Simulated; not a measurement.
Program: an electronic-structure code.

Input file:

```yaml
crystal:
  periodic: [false, false, false]
  atoms:
    - { symbol: Ta, position_ang: [-0.315968, 0.29203, -0.023479] }
    - { symbol: F, position_ang: [1.528794, 0.219192, -0.254243] }
    - { symbol: O, position_ang: [-0.092239, -0.098848, 1.776141] }
    - { symbol: H, position_ang: [0.057203, -0.250984, 2.694363] }
    - { symbol: Cl, position_ang: [-0.445212, 1.02386, -2.271852] }
    - { symbol: F, position_ang: [-1.28487, 1.810672, 0.435137] }
    - { symbol: Cl, position_ang: [-1.53256, -1.624455, -0.451087] }
    - { symbol: H, position_ang: [1.897478, -3.17408, -0.868317] }
    - { symbol: H, position_ang: [2.352776, -2.583286, -0.827763] }
basis:
  gaussian: { orbitals: def2-SVP }
hamiltonian:
  xc: hf
neb:
  order_check: false
  images: 7
  f_tol: 0.03
  max_iterations: 8
  final_atoms:
    - { symbol: H, position_ang: [2.28323751, 0.65348259, -0.29785604] }
    - { symbol: H, position_ang: [0.45892013, -2.03898622, -0.40384225] }
    - { symbol: Cl, position_ang: [-2.63741273, -0.90857397, -0.09909185] }
    - { symbol: F, position_ang: [0.23932622, 1.26972751, -0.10625435] }
    - { symbol: Cl, position_ang: [-0.22273001, -0.49387243, -2.53557341] }
    - { symbol: H, position_ang: [0.27531987, -1.24398915, 2.42512025] }
    - { symbol: O, position_ang: [-0.04917746, -0.83776731, 1.63895055] }
    - { symbol: F, position_ang: [2.17770626, -0.24995999, -0.24255512] }
    - { symbol: Ta, position_ang: [-0.35978778, -0.53596003, -0.16999778] }
  initial_path: idpp
```

Launched with:

```bash
$ dft run input.yaml --threads 2 --pin off --max-ram 3072MiB --backend cpu --events-out ev --progress --plain --runs-dir out
```

**Question.** Does this input run?

**Answer.** The program refused the input.

```
Error: 8 input errors — fix all and re-run
  1. invalid value for `neb.final_atoms`: atom 0 is H but atom 0 of crystal.atoms is Ta — the final endpoint must list the same atoms in the same order
  2. invalid value for `neb.final_atoms`: atom 1 is H but atom 1 of crystal.atoms is F — the final endpoint must list the same atoms in the same order
  3. invalid value for `neb.final_atoms`: atom 2 is Cl but atom 2 of crystal.atoms is O — the final endpoint must list the same atoms in the same order
  4. invalid value for `neb.final_atoms`: atom 3 is F but atom 3 of crystal.atoms is H — the final endpoint must list the same atoms in the same order
  5. invalid value for `neb.final_atoms`: atom 5 is H but atom 5 of crystal.atoms is F — the final endpoint must list the same atoms in the same order
  6. invalid value for `neb.final_atoms`: atom 6 is O but atom 6 of crystal.atoms is Cl — the final endpoint must list the same atoms in the same order
  7. invalid value for `neb.final_atoms`: atom 7 is F but atom 7 of crystal.atoms is H — the final endpoint must list the same atoms in the same order
  8. invalid value for `neb.final_atoms`: atom 8 is Ta but atom 8 of crystal.atoms is H — the final endpoint must list the same atoms in the same order
```

Time and hardware: the run behind this (9 atoms in its input) lasted 0.02 s of wall time on 2 threads of Arm Neoverse V2. The host was shared, and the program was a development build.
